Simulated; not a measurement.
Ionisation ladder of rhenium, from Re to Re21+. Each ion is in the ground configuration listed by NIST, and IE = E(next ion) - E(this ion). Calculated with a radial shooting solver on a logarithmic mesh with Libxc functionals: scalar-relativistic Kohn-Sham, r2SCAN, spin-polarised, spherical densities, finite nucleus; open shells are filled with parallel spins first (spin-orbit coupling, left out, can overturn this in heavy ions); meta-GGA in the generalised Kohn-Sham scheme; Fermi nuclear charge, rms radius 5.3698 fm.

species           configuration  E (hartree)  IE, Delta-SCF (eV)  <r> HOMO (bohr)  IE, NIST (eV)       kind  error (eV)
Re            [Xe] 4f14 5d5 6s2  -16691.4260               7.269             3.38          7.834       exp.      -0.565
Re+           [Xe] 4f14 5d5 6s1  -16691.1589              17.311             2.77           16.6  semi-emp.      +0.711
Re2+              [Xe] 4f14 5d5  -16690.5227              28.676             1.75             27     theory      +1.676
Re3+              [Xe] 4f14 5d4  -16689.4689              40.764             1.66             39     theory      +1.664
Re4+              [Xe] 4f14 5d3  -16687.9709              53.725             1.58             52     theory      +1.825
Re5+              [Xe] 4f14 5d2  -16685.9965              67.385             1.52             67     theory      +0.385
Re6+              [Xe] 4f14 5d1  -16683.5202              81.522             1.46          82.71  semi-emp.      -1.188
Re7+                  [Xe] 4f14  -16680.5243              148.67            0.572          144.4  semi-emp.        +4.3
Re8+     [Kr] 4d10 4f14 5s2 5p5  -16675.0609              166.73             1.12            165     theory        +1.7
Re9+     [Kr] 4d10 4f14 5s2 5p4  -16668.9337              184.81             1.10            187     theory        -2.2
Re10+    [Kr] 4d10 4f14 5s2 5p3  -16662.1419              210.51             1.09            208     theory        +2.5
Re11+    [Kr] 4d10 4f14 5s2 5p2  -16654.4059              245.70             1.07            236     theory        +9.7
Re12+    [Kr] 4d10 4f13 5s2 5p2  -16645.3764              233.43             1.04            268     theory       -34.6
Re13+        [Kr] 4d10 4f14 5s2  -16636.7982              295.92            0.547            291     theory        +4.9
Re14+        [Kr] 4d10 4f13 5s2  -16625.9232              331.26            0.535            330     theory        +1.3
Re15+        [Kr] 4d10 4f12 5s2  -16613.7497              367.90            0.524            377     theory        -9.1
Re16+        [Kr] 4d10 4f11 5s2  -16600.2297              399.33            0.513            403     theory        -3.7
Re17+            [Kr] 4d10 4f12  -16585.5546              425.44            0.515            429     theory        -3.6
Re18+            [Kr] 4d10 4f11  -16569.9199              464.68            0.505            476     theory       -11.3
Re19+            [Kr] 4d10 4f10  -16552.8431              505.07            0.496            520     theory       -14.9
Re20+             [Kr] 4d10 4f9  -16534.2823              546.54            0.487            570     theory       -23.5
Re21+             [Kr] 4d10 4f8  -16514.1974              589.03            0.478            620     theory       -31.0

Reference values: NIST Atomic Spectra Database (exp. = measured, semi-emp. = semi-empirical, theory = theoretical value adopted there). Errors are taken from the NIST values before rounding. The ionisation energy per charge of the ion left behind rises most, in proportion, at Re7+ ([Xe] 4f14), from 11.646 to 18.583 eV. Against the entries that are not theoretical the mean signed error is -0.4 % and the largest -7.2 %. Open shells are spherical and high-spin; term and fine-structure splittings are not resolved. Spin-orbit splitting is averaged out at the scalar-relativistic level. Where the value falls from one ion to the next, the NIST configurations are not the lowest of this model.

Time and hardware: 23 timed runs behind this needed 0.21 to 0.33 s of wall time each (median 0.28 s), on one thread (processor not recorded).
